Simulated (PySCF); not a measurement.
C2H6OSi2, SMILES C1=C[SiH2]O[SiH2]1. Heavy atoms are numbered as in [CH:1]1=[CH:2][SiH2:3][O:4][SiH2:5]1. Hydrogens are named by the atom that carries them.

Geometry: PBE0-D3(BJ)/def2-SVP. The structure was generated by enumeration, and PubChem lists no compound with its InChIKey, so it may never have been made.

The numbers are results of PBE/def2-TZVP in PySCF, not measurements.

ESP charges are fitted to the potential on shells at 1.4 to 2.0 van der Waals radii. Atomic charges (e), one atom of each kind:

| atom | meta-Löwdin | IAO | Löwdin | ESP fit | Mulliken |
|---|---|---|---|---|---|
| C1 (CH) | -0.34 | -0.42 | -0.27 | -0.25 | -0.21 |
| Si3 (SiH2) | 0.80 | 0.95 | 0.20 | 0.44 | 0.36 |
| O4 | -0.78 | -0.85 | 0.00 | -0.36 | -0.38 |
| H on C1 | 0.13 | 0.16 | 0.13 | 0.15 | 0.11 |
| H on Si3 | -0.10 | -0.13 | -0.03 | -0.08 | -0.04 |

Computed Mayer and Wiberg (Löwdin basis) orders of the bonds:
```json
[
 {"bond": "C1–C2", "Mayer": "1.89", "Wiberg": "2.08"},
 {"bond": "C2–Si3", "Mayer": "0.98", "Wiberg": "1.10"},
 {"bond": "Si3–O4", "Mayer": "1.14", "Wiberg": "1.51"},
 {"bond": "C1–Si5", "Mayer": "0.98", "Wiberg": "1.10"},
 {"bond": "O4–Si5", "Mayer": "1.14", "Wiberg": "1.51"}
]
```
